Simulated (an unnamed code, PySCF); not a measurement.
This quintet lies 0.44 eV below the relaxed triplet at the level B3LYP-D3(BJ)/def2-TZVP // PBE-D3(BJ)/def2-SVP (PySCF); other levels give the other order.

Method: PBE-D3(BJ)/def2-SVP (unnamed code). No frequencies were computed at this level.

Unnamed-code input:
```yaml
crystal:
  periodic: [false, false, false]
  atoms:
    - { symbol: Fe, position_ang: [0.0, 0.000001, 0.000013] }
    - { symbol: C, position_ang: [1.788182, 1.853668, -0.127792] }
    - { symbol: N, position_ang: [0.726398, 1.878104, -0.899436] }
    - { symbol: N, position_ang: [1.90624, 0.851001, 0.711336] }
    - { symbol: H, position_ang: [2.55287, 2.646309, -0.182478] }
    - { symbol: H, position_ang: [0.678867, 2.668459, -1.528594] }
    - { symbol: H, position_ang: [2.739237, 0.874815, 1.284316] }
    - { symbol: C, position_ang: [-1.788184, -1.853672, 0.12771] }
    - { symbol: N, position_ang: [-0.762821, -1.952242, -0.686127] }
    - { symbol: N, position_ang: [-1.869818, -0.776865, 0.874193] }
    - { symbol: H, position_ang: [-2.552874, -2.646319, 0.182281] }
    - { symbol: H, position_ang: [-0.742473, -2.797929, -1.240346] }
    - { symbol: H, position_ang: [-2.675635, -0.745353, 1.484459] }
basis:
  gaussian: { orbitals: def2-svp }
hamiltonian:
  xc: pbe
  dispersion: d3bj
relax:
  max_steps: 150
magnetization:
  spin_polarized: true
  initial_magnetization: 4
```

Output:

```
Functional definition: PBE
1732 factors; their error is unknown
mean field evaluation 1: about -42474.6889 eV, gradient 6.6e1 eV
mean field evaluation 2: about -42374.3913 eV, gradient 1.6e2 eV
mean field evaluation 4: about -42451.4802 eV, gradient 9.8e1 eV
mean field evaluation 8: about -42493.5486 eV, gradient 2.5e-1 eV
mean field evaluation 16: about -42493.0561 eV, gradient 8.2e0 eV
mean field evaluation 32: about -42490.2362 eV, gradient 4.9e0 eV
mean field evaluation 64: about -42493.3291 eV, gradient 7.6e-1 eV
mean field evaluation 96: about -42493.4320 eV, gradient 9.9e-1 eV
mean field evaluation 128: about -42493.5488 eV, gradient 2.8e-6 eV
mean field -42493.54882319 eV, -1561.6091160903 hartree, gradient 2.8e-6 eV, S^2 6.010819; 13 other end points of the search recorded, 0 dependent functions left out
reference -42493.54888650 eV, -1561.6091184169 hartree; 38, 34 occupied and 107, 111 virtual orbitals, 1732 factors
relax step   1: F+E_penalty+E_count = -42493.83937506 eV  Δ(F+E_penalty+E_count) = +0.000e0 eV  max|allowed force component| = 1.014e0 eV/Å  Δτ_max = 0.0000 Å  (519 SCF iters, accepted)
these checks for a lower state are left out or cut short: starts, cluster_reference, orbital_swaps, neighbouring_geometries, increment
1732 factors; their error is unknown
mean field -42493.93107705 eV, -1561.6231636605 hartree, gradient 6.4e-6 eV, S^2 6.011019; 0 other end points of the search recorded, 0 dependent functions left out
reference -42493.93114076 eV, -1561.6231660019 hartree; 38, 34 occupied and 107, 111 virtual orbitals, 1732 factors
relax step   2: F+E_penalty+E_count = -42494.22485294 eV  Δ(F+E_penalty+E_count) = -3.855e-1 eV  max|allowed force component| = 5.382e-1 eV/Å  Δτ_max = 0.1438 Å  (47 SCF iters, accepted)
these checks for a lower state are left out or cut short: starts, cluster_reference, orbital_swaps, neighbouring_geometries, increment
1732 factors; their error is unknown
mean field -42493.99868050 eV, -1561.6256480416 hartree, gradient 2.1e-5 eV, S^2 6.011614; 0 other end points of the search recorded, 0 dependent functions left out
reference -42493.99874471 eV, -1561.6256504012 hartree; 38, 34 occupied and 107, 111 virtual orbitals, 1732 factors
relax step   3: F+E_penalty+E_count = -42494.29477484 eV  Δ(F+E_penalty+E_count) = -6.992e-2 eV  max|allowed force component| = 1.765e-1 eV/Å  Δτ_max = 0.0972 Å  (45 SCF iters, accepted)
these checks for a lower state are left out or cut short: starts, cluster_reference, orbital_swaps, neighbouring_geometries, increment
1732 factors; their error is unknown
mean field evaluation 160: about -42494.0024 eV, gradient 2.6e-5 eV
mean field -42494.00239692 eV, -1561.6257846176 hartree, gradient 8.8e-6 eV, S^2 6.011646; 0 other end points of the search recorded, 0 dependent functions left out
reference -42494.00246119 eV, -1561.6257869794 hartree; 38, 34 occupied and 107, 111 virtual orbitals, 1732 factors
relax step   4: F+E_penalty+E_count = -42494.29853094 eV  Δ(F+E_penalty+E_count) = -3.756e-3 eV  max|allowed force component| = 5.251e-2 eV/Å  Δτ_max = 0.0114 Å  (47 SCF iters, accepted)
these checks for a lower state are left out or cut short: starts, cluster_reference, orbital_swaps, neighbouring_geometries, increment
1732 factors; their error is unknown
mean field -42494.00329459 eV, -1561.6258176061 hartree, gradient 8.7e-6 eV, S^2 6.011718; 0 other end points of the search recorded, 0 dependent functions left out
reference -42494.00335894 eV, -1561.6258199710 hartree; 38, 34 occupied and 107, 111 virtual orbitals, 1732 factors
relax step   5: F+E_penalty+E_count = -42494.29956092 eV  Δ(F+E_penalty+E_count) = -1.030e-3 eV  max|allowed force component| = 2.212e-2 eV/Å  Δτ_max = 0.0064 Å  (47 SCF iters, accepted)
these checks for a lower state are left out or cut short: starts, cluster_reference, orbital_swaps, neighbouring_geometries, increment
1732 factors; their error is unknown
mean field -42494.00333854 eV, -1561.6258192214 hartree, gradient 1.8e-5 eV, S^2 6.011732; 0 other end points of the search recorded, 0 dependent functions left out
reference -42494.00340291 eV, -1561.6258215869 hartree; 38, 34 occupied and 107, 111 virtual orbitals, 1732 factors
relax step   6: F+E_penalty+E_count = -42494.29961240 eV  Δ(F+E_penalty+E_count) = -5.148e-5 eV  max|allowed force component| = 1.635e-2 eV/Å  Δτ_max = 0.0022 Å  (33 SCF iters, accepted)
these checks for a lower state are left out or cut short: starts, cluster_reference, orbital_swaps, neighbouring_geometries, increment
1732 factors; their error is unknown
mean field evaluation 192: about -42494.0034 eV, gradient 3.1e-5 eV
mean field -42494.00335306 eV, -1561.6258197551 hartree, gradient 8.5e-6 eV, S^2 6.011735; 0 other end points of the search recorded, 0 dependent functions left out
reference -42494.00341744 eV, -1561.6258221207 hartree; 38, 34 occupied and 107, 111 virtual orbitals, 1732 factors
relax step   7: F+E_penalty+E_count = -42494.29962677 eV  Δ(F+E_penalty+E_count) = -1.437e-5 eV  max|allowed force component| = 4.106e-4 eV/Å  Δτ_max = 0.0007 Å  (37 SCF iters, accepted)
1732 factors; their error is unknown
mean field evaluation 224: about -42493.2493 eV, gradient 8.2e0 eV
mean field evaluation 256: about -42493.5511 eV, gradient 4.0e-2 eV
mean field evaluation 288: about -42492.7777 eV, gradient 8.0e0 eV
mean field -42494.00335306 eV, -1561.6258197551 hartree, gradient 8.4e-6 eV, S^2 6.011735; 15 other end points of the search recorded, 0 dependent functions left out
reference -42494.00341744 eV, -1561.6258221207 hartree; 38, 34 occupied and 107, 111 virtual orbitals, 1732 factors
Total energy: -42494.29969114 eV, -1561.6367099785 hartree
Atom 0 at    -0.000002    -0.000002    -0.000058 Å, force    -0.000003    -0.000006    -0.000126 eV/Å
Atom 1 at     1.687519     1.749325    -0.120584 Å, force     0.000273     0.000282     0.000016 eV/Å
Atom 2 at     0.599569     1.742911    -0.887677 Å, force    -0.000151    -0.000242     0.000103 eV/Å
Atom 3 at     1.775558     0.719109     0.717874 Å, force    -0.000309    -0.000215    -0.000029 eV/Å
Atom 4 at     2.462053     2.552336    -0.175837 Å, force    -0.000083    -0.000208    -0.000092 eV/Å
Atom 5 at     0.487900     2.514791    -1.548363 Å, force    -0.000191     0.000385    -0.000293 eV/Å
Atom 6 at     2.594712     0.680623     1.328022 Å, force     0.000272    -0.000053     0.000365 eV/Å
Atom 7 at    -1.687520    -1.749327     0.120535 Å, force    -0.000271    -0.000279     0.000055 eV/Å
Atom 8 at    -0.635876    -1.816814    -0.692851 Å, force     0.000155     0.000250     0.000073 eV/Å
Atom 9 at    -1.739257    -0.645219     0.862408 Å, force     0.000307     0.000211    -0.000063 eV/Å
Atom 10 at    -2.462049    -2.552331     0.175961 Å, force     0.000079     0.000198    -0.000114 eV/Å
Atom 11 at    -0.552941    -2.647183    -1.283089 Å, force     0.000178    -0.000411    -0.000265 eV/Å
Atom 12 at    -2.529676    -0.548242     1.503196 Å, force    -0.000255     0.000087     0.000370 eV/Å
Dipole moment:     0.000001     0.000002     0.000039 e Å
```

Cost: about 4 core-minutes (a rough figure).
